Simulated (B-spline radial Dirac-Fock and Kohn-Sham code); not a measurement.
# Relativistic shifts of the levels of Hs³⁰⁺

System: the Hs³⁰⁺ ion, configuration [Xe] 4f14 5d10 (predicted ground configuration).

Both columns are ΔSCF binding energies of the configuration average from a radial finite-basis atomic code: non-relativistic Hartree-Fock with a point nucleus, and Dirac-Fock with a finite nucleus and the Coulomb interaction alone, averaged over the two j levels with weights 2j+1.

```csv
shell,Hartree-Fock (eV),Dirac-Fock (eV),shift (eV),shift (%)
1s,141729.4,175226.6,+33497.17,+23.63
2s,26274.6,35845.8,+9571.12,+36.43
2p,25549.6,28911.0,+3361.50,+13.16
3s,7685.5,10218.1,+2532.64,+32.95
3p,7320.6,8307.1,+986.52,+13.48
3d,6646.1,6620.1,-26.00,-0.39
4s,2751.1,3500.2,+749.10,+27.23
4p,2572.0,2860.3,+288.25,+11.21
4d,2238.8,2233.1,-5.74,-0.26
4f,1770.7,1698.8,-71.87,-4.06
5s,1235.5,1470.5,+235.06,+19.03
5p,1151.9,1240.8,+88.90,+7.72
5d,997.0,996.0,-1.00,-0.10
```

Relativity binds 1s, 2s, 2p, 3s, 3p, 4s, 4p, 5s, 5p more strongly, among those listed most of all 2s in relative terms, and 3d, 4d, 4f, 5d more weakly, because the contracted s and p shells screen the nucleus better.

Values without a named source are computed, but for edge energies of neutral atoms, which are taken from tables.
